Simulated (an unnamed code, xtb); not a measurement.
One start relaxed at several levels (xtb for GFN2-xTB, else the unnamed code in def2-TZVP with def2 ECPs; the unnamed code runs restricted): In(Me)3 (intended: SMILES [CH3][In]([CH3])[CH3]), flat 2D drawing taken as the geometry.

```xyz
13

In     0.0000     0.0001    -0.0001
C      0.1185    -1.6513     1.5157
H      0.1760    -2.4530     2.2516
H     -0.9163    -1.4636     1.8011
H      1.1528    -1.8390     1.2304
C      1.7867     0.4908    -1.2671
H      2.6541     0.7291    -1.8822
H      1.2196     1.2787    -1.7614
H      2.3538    -0.2973    -0.7725
C     -1.9051     1.1606    -0.2488
H     -2.8295     1.7237    -0.3694
H     -1.4375     1.7611    -1.0288
H     -2.3729     0.5600     0.5315
```
Charge 0, spin multiplicity 1.

Saddle points are followed down their imaginary modes. Bonds are judged by distance (1.2 times the sum of covalent radii, 1.32 for bridging hydrogen, 1.5 where pieces are held stiffly; atoms across a flat four-ring of two O, N, S or halogen bridges, and doubly bridged s-block atoms, are not joined).

```tsv
level	first stationary point	lowering from it (kcal/mol)	final structure	point group	C–In bonds (Å)	C–H bonds (Å)	lowest mode (cm⁻¹)	rough cost (core-s, shared machine)
GFN2-xTB	probably a shallow saddle point (30i cm⁻¹; another run reaches a lower structure with the same bonds)	0.0	same bonds	C1	2.242 to 2.244	1.089 to 1.090	11	-
PBE	not proven a minimum (small imaginary modes left: 14i cm⁻¹)	0.0	same bonds	Cs	2.186	1.098 to 1.100	14i	400
PBE0	not proven a minimum (small imaginary modes left: 15i cm⁻¹)	0.0	same bonds	C1	…	…	15i	800
```

Q: Estimate the withheld PBE0 entries.

A: 
- PBE0, C–In bonds (Å): 2.165 to 2.166
- PBE0, C–H bonds (Å): 1.091 to 1.094

GFN2-xTB: At the first point: The run left the plane of its flat start without a push: numerical noise or an electronic solution of lower symmetry broke it.
PBE, PBE0: The run left the plane of its flat start without a push: numerical noise or an electronic solution of lower symmetry broke it.
